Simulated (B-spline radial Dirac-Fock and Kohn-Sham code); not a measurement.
These are calculated numbers from a radial B-spline solver; the model is independent-particle radiative and Coulomb Auger rates from relativistic LDA hole-state orbitals, with Dirac-Fock energies. Free neutral atoms.

Problem. Order these holes by natural width, smallest first.
A. Dy M4 (3d3/2)
B. Pm K (1s)
C. Hf K (1s)
D. Hg M5 (3d5/2)
E. Lr L2 (2p1/2)

Solution. A (1.76 eV), D (2.47 eV), E (13.2 eV), B (18.0 eV), C (34.8 eV).
